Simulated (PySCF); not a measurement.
# Radial density of Am²⁺ (americium, charge +2)

MN15, [Rn] 5f6 7s1, 7s spin antiparallel (an excited configuration). Calculation: PySCF 2.14, in ANO-RCC-VTZP; the spin-free X2C one-electron Hamiltonian (Gaussian nucleus).

```csv
r (bohr),4πr²ρ (e/bohr),4πr²(ρα − ρβ)
0.0111,133.0,0.0002
0.0187,123.3,0.0015
0.0314,175.5,-0.0053
0.0529,169.4,-0.0029
0.0889,162.9,0.1065
0.150,148.5,0.8174
0.252,128.9,1.2381
0.423,68.66,-0.0109
0.712,40.16,3.9298
1.20,16.52,4.7682
2.01,4.941,1.0032
3.39,0.5856,-0.3312
5.70,0.04941,-0.0490
9.58,0.0002805,-0.0003
```

Densities and radii are taken from the X2C orbitals without a picture-change correction, which distorts them close to the nucleus.

Spin-orbit coupling, absent here, splits the open shell strongly. With the s spin flipped the determinant is a mixture of two multiplicities, not a spectroscopic state.
